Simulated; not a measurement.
`BC1CC1` and `C#CC1CC1` differ in one atom or group.

PBE0-D4/def2-TZVP geometries, multiplicity 1.

| property | `BC1CC1` |
| --- | --- |
| size of the dipole moment (PBE/def2-TZVPP) / D | 1.41 |
| HOMO–LUMO gap (PBE/def2-TZVPP) / eV | 5.01 |
| LUMO energy (B3LYP/def2-TZVPP) / eV | -1.32 |
| size of the dipole moment (ωB97M-V/def2-TZVPP) / D | 1.25 |
| LUMO energy (ωB97M-V/def2-TZVPP) / eV | 0.78 |
| ideal-gas entropy at 298 K and 1 bar (rigid rotor, harmonic PBE0-D4/def2-TZVP) / J/(mol·K) | 288 |

Problem. Give the same properties after the change, and the shifts. (Estimate.)

Solution. The program gave:
```csv
property,`C#CC1CC1`,shift
size of the dipole moment (PBE/def2-TZVPP) / D,1.02,-0.39
HOMO–LUMO gap (PBE/def2-TZVPP) / eV,5.96,0.95
LUMO energy (B3LYP/def2-TZVPP) / eV,0.62,1.94
size of the dipole moment (ωB97M-V/def2-TZVPP) / D,0.94,-0.31
LUMO energy (ωB97M-V/def2-TZVPP) / eV,2.70,1.92
"ideal-gas entropy at 298 K and 1 bar (rigid rotor, harmonic PBE0-D4/def2-TZVP) / J/(mol·K)",296,8
```

With PBE0 the HOMO rises by 1.18 eV and the LUMO rises by 1.99 eV, so the gap widens by about 0.81 eV. PBE moves the HOMO by 1.06 eV and ωB97M-V by 1.28 eV. Dipoles are sizes alone; their direction can turn.

B3LYP here is the variant with VWN-RPA as its local correlation; programs differ in this.

Positive LUMOs are unbound, so they and the gaps depend on the basis.

Wall times of runs on species here (11 atoms): PBE0-D4/def2-TZVPP single point (2 runs), 1.9 to 3.2 s each; B97M-V/def2-TZVPP single point (2 runs), 6.5 to 12 s each; PBE0-D4/def2-TZVP relaxation (2 runs), 14 to 23 s each; PBE0-D4/def2-TZVP vibrational analysis (2 runs), 94 s to 2.6 min each. They ran on 2 to 4 threads of Arm Neoverse V1 or Arm Neoverse V2. The hosts were shared, and the program was a development build.
